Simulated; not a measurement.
## Nudged elastic band run: H$_{8}$O$_{5}$SiTi

Input:

```yaml
crystal:
  periodic: [false, false, false]
  atoms:
    - { symbol: Ti, position_ang: [-0.04114, 0.232366, 0.220749] }
    - { symbol: O, position_ang: [-0.370256, 0.184822, 2.067528] }
    - { symbol: Si, position_ang: [-1.408913, -0.556158, 3.13808] }
    - { symbol: H, position_ang: [-1.977068, -1.822336, 2.518046] }
    - { symbol: H, position_ang: [-0.679915, -0.944469, 4.397892] }
    - { symbol: H, position_ang: [-2.566027, 0.336948, 3.507075] }
    - { symbol: O, position_ang: [1.659241, -0.254018, -0.345344] }
    - { symbol: H, position_ang: [1.767679, -1.046959, -0.899935] }
    - { symbol: O, position_ang: [-0.838008, 1.51785, -0.774969] }
    - { symbol: H, position_ang: [-1.687793, 1.343143, -1.21729] }
    - { symbol: O, position_ang: [-1.005411, -1.223612, -0.207084] }
    - { symbol: H, position_ang: [-1.402333, -1.926567, 0.338429] }
    - { symbol: O, position_ang: [1.399999, 1.861689, 1.033342] }
    - { symbol: H, position_ang: [2.177774, 1.356251, 0.705843] }
    - { symbol: H, position_ang: [1.308473, 1.604652, 1.973736] }
basis:
  gaussian: { orbitals: def2-SVP }
hamiltonian:
  xc: pbe
neb:
  order_check: false
  images: 7
  f_tol: 0.05
  max_iterations: 60
  final_atoms:
    - { symbol: Ti, position_ang: [0.35863195, 0.4645975, -0.57857237] }
    - { symbol: O, position_ang: [-0.30319905, -0.95217377, 2.48736416] }
    - { symbol: Si, position_ang: [-1.50233733, -0.54506042, 3.60277951] }
    - { symbol: H, position_ang: [-2.20764387, -1.82100985, 3.9562196] }
    - { symbol: H, position_ang: [-0.90044011, 0.06181457, 4.84403637] }
    - { symbol: H, position_ang: [-2.49863871, 0.44030276, 3.04429871] }
    - { symbol: O, position_ang: [1.79907352, 0.16097754, -1.6245464] }
    - { symbol: H, position_ang: [2.18592602, -0.70688831, -1.83753084] }
    - { symbol: O, position_ang: [-0.66066694, 1.73163322, -1.37392692] }
    - { symbol: H, position_ang: [-1.62998975, 1.78971011, -1.29902267] }
    - { symbol: O, position_ang: [-0.56575424, -0.99907739, -0.1883665] }
    - { symbol: H, position_ang: [-0.6108641, -1.26044098, 0.77916945] }
    - { symbol: O, position_ang: [0.89403458, 0.99563837, 1.13130737] }
    - { symbol: H, position_ang: [1.7102565, 1.48690677, 1.33068488] }
    - { symbol: H, position_ang: [0.26791353, -0.18332813, 2.18220364] }
  initial_path:
    images:
      - { positions_ang: [[-0.04114, 0.232366, 0.220749], [-0.370256, 0.184822, 2.067528], [-1.408913, -0.556158, 3.13808], [-1.977068, -1.822336, 2.518046], [-0.679915, -0.944469, 4.397892], [-2.566027, 0.336948, 3.507075], [1.659241, -0.254018, -0.345344], [1.767679, -1.046959, -0.899935], [-0.838008, 1.51785, -0.774969], [-1.687793, 1.343143, -1.21729], [-1.005411, -1.223612, -0.207084], [-1.402333, -1.926567, 0.338429], [1.399999, 1.861689, 1.033342], [2.177774, 1.356251, 0.705843], [1.308473, 1.604652, 1.973736]] }
      - { positions_ang: [[-0.03002129, 0.17221254, 0.16583963], [-0.27847402, 0.14143961, 2.11840056], [-1.38632805, -0.51549782, 3.16215931], [-2.04195912, -1.67629269, 2.50749025], [-0.72349541, -0.98775772, 4.40194422], [-2.42694504, 0.4584559, 3.54322501], [1.69836238, -0.19173955, -0.41730382], [1.86000495, -1.02432316, -0.86012185], [-0.855193, 1.52550063, -0.74480341], [-1.73153929, 1.33514973, -1.1322913], [-0.97693644, -1.31390749, -0.31213576], [-1.38828483, -1.9564363, 0.29077598], [1.33927083, 1.83606205, 0.94730914], [2.11680388, 1.38072522, 0.84390008], [1.16103646, 1.48001107, 1.94170997]] }
      - { positions_ang: [[-0.01890258, 0.11205909, 0.11093026], [-0.18669204, 0.09805721, 2.16927311], [-1.3637431, -0.47483765, 3.18623862], [-2.10685025, -1.53024938, 2.4969345], [-0.76707582, -1.03104644, 4.40599644], [-2.28786308, 0.5799638, 3.57937502], [1.73748376, -0.1294611, -0.48926364], [1.95233089, -1.00168732, -0.8203087], [-0.872378, 1.53315127, -0.71463782], [-1.77528559, 1.32715646, -1.04729259], [-0.94846188, -1.40420298, -0.41718752], [-1.37423665, -1.98630561, 0.24312295], [1.27854266, 1.8104351, 0.86127628], [2.05583375, 1.40519943, 0.98195716], [1.01359993, 1.35537013, 1.90968394]] }
      - { positions_ang: [[-0.00778388, 0.05190563, 0.05602089], [-0.09491006, 0.05467482, 2.22014567], [-1.34115815, -0.43417747, 3.21031793], [-2.17174137, -1.38420607, 2.48637875], [-0.81065623, -1.07433516, 4.41004866], [-2.14878112, 0.70147169, 3.61552503], [1.77660514, -0.06718266, -0.56122346], [2.04465684, -0.97905148, -0.78049555], [-0.889563, 1.5408019, -0.68447223], [-1.81903188, 1.31916319, -0.96229389], [-0.91998732, -1.49449847, -0.52223929], [-1.36018848, -2.01617491, 0.19546993], [1.21781449, 1.78480815, 0.77524341], [1.99486363, 1.42967365, 1.12001424], [0.86616339, 1.2307292, 1.87765791]] }
      - { positions_ang: [[0.00333483, -0.00824782, 0.00111153], [-0.00312807, 0.01129242, 2.27101822], [-1.31857321, -0.3935173, 3.23439724], [-2.23663249, -1.23816276, 2.475823], [-0.85423664, -1.11762389, 4.41410088], [-2.00969916, 0.82297959, 3.65167504], [1.81572653, -0.00490421, -0.63318328], [2.13698278, -0.95641565, -0.7406824], [-0.906748, 1.54845253, -0.65430664], [-1.86277818, 1.31116992, -0.87729518], [-0.89151276, -1.58479397, -0.62729105], [-1.34614031, -2.04604422, 0.1478169], [1.15708632, 1.7591812, 0.68921055], [1.9338935, 1.45414787, 1.25807132], [0.71872686, 1.10608826, 1.84563188]] }
      - { positions_ang: [[0.09215911, 0.10996351, -0.14380945], [-0.07814582, -0.22957412, 2.32510471], [-1.36451424, -0.43140308, 3.32649281], [-2.22938534, -1.38387453, 2.84592215], [-0.86578751, -0.82276427, 4.52158475], [-2.13193405, 0.72731038, 3.49983096], [1.81156327, 0.03656623, -0.88102406], [2.14921859, -0.89403381, -1.01489451], [-0.84522774, 1.5942477, -0.83421171], [-1.80458107, 1.43080497, -0.98272705], [-0.81007313, -1.43836482, -0.51755991], [-1.16232126, -1.84964341, 0.30565504], [1.09132339, 1.56829549, 0.79973476], [1.87798425, 1.46233759, 1.27622471], [0.60602353, 0.78373417, 1.92977482]] }
      - { positions_ang: [[0.18098339, 0.22817484, -0.28873042], [-0.15316356, -0.47044067, 2.37919119], [-1.41045527, -0.46928886, 3.41858837], [-2.22213818, -1.52958631, 3.2160213], [-0.87733837, -0.52790466, 4.62906863], [-2.25416894, 0.63164118, 3.34798687], [1.80740002, 0.07803667, -1.12886484], [2.1614544, -0.83165198, -1.28910662], [-0.78370747, 1.64004288, -1.01411678], [-1.74638396, 1.55044002, -1.08815893], [-0.7286335, -1.29193568, -0.40782878], [-0.9785022, -1.6532426, 0.46349318], [1.02556045, 1.37740979, 0.91025896], [1.822075, 1.47052732, 1.2943781], [0.49332019, 0.46138007, 2.01391776]] }
      - { positions_ang: [[0.26980767, 0.34638617, -0.43365139], [-0.22818131, -0.71130722, 2.43327768], [-1.4563963, -0.50717464, 3.51068394], [-2.21489103, -1.67529808, 3.58612045], [-0.88888924, -0.23304505, 4.7365525], [-2.37640382, 0.53597197, 3.19614279], [1.80323677, 0.11950711, -1.37670562], [2.17369021, -0.76927014, -1.56331873], [-0.7221872, 1.68583805, -1.19402185], [-1.68818686, 1.67007506, -1.1935908], [-0.64719387, -1.14550653, -0.29809764], [-0.79468315, -1.45684179, 0.62133132], [0.95979752, 1.18652408, 1.02078317], [1.76616575, 1.47871704, 1.31253149], [0.38061686, 0.13902597, 2.0980607]] }
      - { positions_ang: [[0.35863195, 0.4645975, -0.57857237], [-0.30319905, -0.95217377, 2.48736416], [-1.50233733, -0.54506042, 3.60277951], [-2.20764387, -1.82100985, 3.9562196], [-0.90044011, 0.06181457, 4.84403637], [-2.49863871, 0.44030276, 3.04429871], [1.79907352, 0.16097754, -1.6245464], [2.18592602, -0.70688831, -1.83753084], [-0.66066694, 1.73163322, -1.37392692], [-1.62998975, 1.78971011, -1.29902267], [-0.56575424, -0.99907739, -0.1883665], [-0.6108641, -1.26044098, 0.77916945], [0.89403458, 0.99563837, 1.13130737], [1.7102565, 1.48690677, 1.33068488], [0.26791353, -0.18332813, 2.18220364]] }
```

Launched with:

```bash
$ dft run input.yaml --threads 4 --pin off --max-ram 5120MiB --backend cpu --events-out ev --progress --plain --runs-dir out
```

Output, in part (warnings, iteration lines, the closing report on the highest movable image, with atoms numbered from 0):

```
NEB end point (image 0): max|allowed force component| = 2.549e-2 eV/Å (the criterion of neb.relax_end_points is 1.000e-2)
NEB end point (image 8): max|allowed force component| = 1.254e-2 eV/Å (the criterion of neb.relax_end_points is 1.000e-2)
NEB iter   1: max|band force component| = 6.352e0 eV/Å  barrier→ = 3.3843 eV  barrier← = 3.2786 eV  Δτ_max = 0.2000 Å  (431 SCF iters)
NEB iter   2: max|band force component| = 3.327e0 eV/Å  barrier→ = 1.5586 eV  barrier← = 1.4529 eV  Δτ_max = 0.2000 Å  (279 SCF iters)
NEB iter   3: max|band force component| = 2.541e0 eV/Å  barrier→ = 0.8481 eV  barrier← = 0.7425 eV  Δτ_max = 0.1999 Å  (272 SCF iters)
NEB iter   4: max|band force component| = 1.535e0 eV/Å  barrier→ = 0.7290 eV  barrier← = 0.6234 eV  Δτ_max = 0.2000 Å  (252 SCF iters)
NEB iter   5: max|band force component| = 9.837e-1 eV/Å  barrier→ = 0.7010 eV  barrier← = 0.5953 eV  Δτ_max = 0.2000 Å  (252 SCF iters)
NEB iter   6: max|band force component| = 8.169e-1 eV/Å  barrier→ = 0.7617 eV  barrier← = 0.6560 eV  Δτ_max = 0.2000 Å  (257 SCF iters)
NEB iter   7: max|band force component| = 1.337e0 eV/Å  barrier→ = 0.6333 eV  barrier← = 0.5276 eV  Δτ_max = 0.1008 Å  (247 SCF iters)
NEB iter   8: max|band force component| = 4.202e-1 eV/Å  barrier→ = 0.5335 eV  barrier← = 0.4278 eV  CI = image 4  Δτ_max = 0.1949 Å  (231 SCF iters)
NEB iter   9: max|band force component| = 3.470e-1 eV/Å  barrier→ = 0.5700 eV  barrier← = 0.4644 eV  CI = image 4  Δτ_max = 0.1031 Å  (244 SCF iters)
NEB iter  10: max|band force component| = 2.462e-1 eV/Å  barrier→ = 0.5467 eV  barrier← = 0.4411 eV  CI = image 4  Δτ_max = 0.1984 Å  (232 SCF iters)
NEB iter  11: max|band force component| = 3.316e-1 eV/Å  barrier→ = 0.5379 eV  barrier← = 0.4322 eV  CI = image 4  Δτ_max = 0.0533 Å  (232 SCF iters)
NEB iter  12: max|band force component| = 1.351e-1 eV/Å  barrier→ = 0.5260 eV  barrier← = 0.4203 eV  CI = image 4  Δτ_max = 0.1002 Å  (233 SCF iters)
NEB iter  13: max|band force component| = 2.957e-1 eV/Å  barrier→ = 0.5169 eV  barrier← = 0.4112 eV  CI = image 4  Δτ_max = 0.0501 Å  (231 SCF iters)
NEB iter  14: max|band force component| = 1.011e-1 eV/Å  barrier→ = 0.5147 eV  barrier← = 0.4091 eV  CI = image 4  Δτ_max = 0.1013 Å  (231 SCF iters)
NEB iter  15: max|band force component| = 2.473e-1 eV/Å  barrier→ = 0.5142 eV  barrier← = 0.4086 eV  CI = image 4  Δτ_max = 0.0501 Å  (230 SCF iters)
NEB iter  16: max|band force component| = 1.239e-1 eV/Å  barrier→ = 0.5131 eV  barrier← = 0.4075 eV  CI = image 4  Δτ_max = 0.0368 Å  (230 SCF iters)
NEB iter  17: max|band force component| = 5.672e-2 eV/Å  barrier→ = 0.5127 eV  barrier← = 0.4071 eV  CI = image 4  Δτ_max = 0.0352 Å  (228 SCF iters)
NEB iter  18: max|band force component| = 4.593e-2 eV/Å  barrier→ = 0.5121 eV  barrier← = 0.4064 eV  CI = image 4  Δτ_max = 0.0000 Å  (467 SCF iters)
Total energy: -41330.90946532 eV, -1518.8829077540 hartree
Atom 0 at     0.199441     0.297390     0.060795 Å, force     0.009920     0.002273    -0.002117 eV/Å
Atom 1 at    -0.115017    -0.172584     2.198358 Å, force     0.005484    -0.005857    -0.016568 eV/Å
Atom 2 at    -1.458321    -0.359335     3.193715 Å, force    -0.005654    -0.002528     0.021138 eV/Å
Atom 3 at    -2.296354    -1.463045     2.603710 Å, force    -0.001928     0.000467    -0.000371 eV/Å
Atom 4 at    -1.027486    -0.764985     4.577102 Å, force     0.001876     0.003356    -0.001201 eV/Å
Atom 5 at    -2.283243     0.896206     3.285395 Å, force    -0.003367    -0.002144    -0.003005 eV/Å
Atom 6 at     1.624277     0.061601    -1.045636 Å, force    -0.007194    -0.014622     0.002065 eV/Å
Atom 7 at     1.677062    -0.749054    -1.583101 Å, force     0.006361     0.011981     0.000090 eV/Å
Atom 8 at    -0.958077     1.489717    -0.638116 Å, force     0.007965    -0.001701    -0.002973 eV/Å
Atom 9 at    -1.704904     1.202922    -1.194358 Å, force    -0.008019     0.000207    -0.000393 eV/Å
Atom 10 at    -0.638186    -1.293472    -0.176972 Å, force    -0.000691     0.013655    -0.001601 eV/Å
Atom 11 at    -0.813998    -1.959103     0.510778 Å, force    -0.003500    -0.010292     0.002081 eV/Å
Atom 12 at     1.255579     1.431356     1.318682 Å, force    -0.002202     0.018069    -0.011968 eV/Å
Atom 13 at     2.218251     1.400387     1.166501 Å, force     0.007344    -0.004186    -0.000998 eV/Å
Atom 14 at     0.657276     0.645600     2.179244 Å, force    -0.006396    -0.008677     0.015821 eV/Å
Dipole moment:    -0.025617    -0.479193     0.055905 e Å
```

The run converged. A vibrational analysis at the climbing image gives one clearly imaginary mode, 333i cm⁻¹: a first-order saddle point. The orbitals stay closed-shell, which can raise the energy where a bond breaks towards radicals; this wasn't checked here.

Final band (atoms are numbered from 1 in the order of the input):

```csv
image,path coordinate (Å),energy (kcal/mol),Ti1–O2 (Å),O13–H15 (Å),O2–H15 (Å)
0,0.00,0.0,1.88,0.98,2.20
1,0.68,0.2,1.87,0.98,2.22
2,1.36,1.1,1.89,0.98,2.00
3,2.04,4.6,1.97,1.01,1.64
4,2.72,11.8,2.21,1.31,1.13
5,3.85,8.8,2.52,1.62,1.01
6,4.98,4.6,3.15,1.71,1.00
7,6.11,2.8,3.40,1.71,1.00
8,7.24,2.4,3.44,1.70,1.01
```

Time of the run: 4.9 min on 4 threads of Arm Neoverse V2 (shared host), peak memory 0.26 GiB.
